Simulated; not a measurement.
Reactions of AlFH$_{2}$OZn, SMILES `[OH][AlH][Zn][F]`.

Program: an electronic-structure code. Geometries: PBE0-D4/def2-TZVP. ΔE: electronic, gas phase. CBS: MP2 limit from def2 TZ/QZ plus the TZ coupled-cluster correction, frozen cores. This one scheme is used for every species. For Ge outer-core shells are correlated without core-valence functions, which leaves a few kJ/mol of doubt a bond. Scalar relativity is left out up to krypton. One conformer a species, not always the lowest.

Task: Order these by ΔE at CCSD(T)/CBS, lowest first. (An estimate is asked.)
A. `[OH][AlH][Zn][F]` + `CO[SiH2]F` → `[OH][AlH][CH2]O[SiH2]F` + `[F][ZnH]`
B. `[OH][AlH][Zn][F]` + H₂O → `[OH][AlH][OH]` + `[F][ZnH]`
C. `[OH][AlH][Zn][F]` + CH₃NH₂ → `N[CH2][Zn][F]` + `[OH][AlH2]`
D. `[OH][AlH][Zn][F]` + `[CH2]1[SiH2][GeH2]1` → `[F][Zn][GeH]1[CH2][SiH2]1` + `[OH][AlH2]`

Result: B (-22.5 kcal/mol), D (-6.8 kcal/mol), A (+16.0 kcal/mol), C (+18.3 kcal/mol).

Largest T1 diagnostic: 0.018, for `[F][ZnH]`.

Wall-clock times of runs on species here: PBE0-D4/def2-TZVP vibrational analysis (9 runs), 0.8 s to 2.1 min each. They ran on 2 to 4 threads of various AMD EPYC, Arm Neoverse and Intel Xeon processors (where recorded), plus one NVIDIA H100 GPU for one of the runs. Some shared hosts and GPUs; development build.
